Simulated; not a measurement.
Values are calculated unless marked as measured or tabulated.
Effect of the nuclear size on neutral californium, [Rn] 5f10 7s2. Level of theory: Dirac Kohn-Sham, exchange-only LDA, spin-unpolarised, spherical densities, finite nucleus; open shells are shared between the two j in proportion to 2j + 1; Fermi nuclear charge, rms radius 5.84 fm (a radial shooting solver on a logarithmic mesh with Libxc functionals). The rms radius is varied about that value; shifts are against it.

rms radius (fm)  total energy shift (eV)  density at nucleus (e/bohr^3)  1s1/2 shift (meV)  2s1/2 shift (meV)  6s1/2 shift (meV)  7s1/2 shift (meV)  5f7/2 shift (meV)  7p1/2 (empty) shift (meV)
5.1949                              -136                      1.105e+07             -51700              -9300              -30.7              -1.29               4.25                      0.796
5.4111                             -91.4                      1.076e+07             -34700              -6240              -20.6             -0.868               2.85                      0.534
5.8435                                 0                      1.023e+07              0.000              0.000              0.000              0.000              0.000                      0.000
6.2058                              78.4                      9.833e+06              29800               5360               17.7              0.744              -2.45                     -0.458
6.4454                               131                       9.59e+06              49800               8960               29.6               1.24              -4.09                     -0.766

Slopes of the eigenvalues against <r^2> in GHz/fm^2, as finite differences over the two radii next to the reference (eigenvalue slopes, not the field-shift constants of lines): 1s1/2 1690000, 2s1/2 304000, 6s1/2 1000, 7s1/2 42.2, 5f7/2 -139, 7p1/2 (empty) -26.0.

Timing: 5 timed runs behind this took 0.29 s of wall time each, on one thread (processor not recorded).
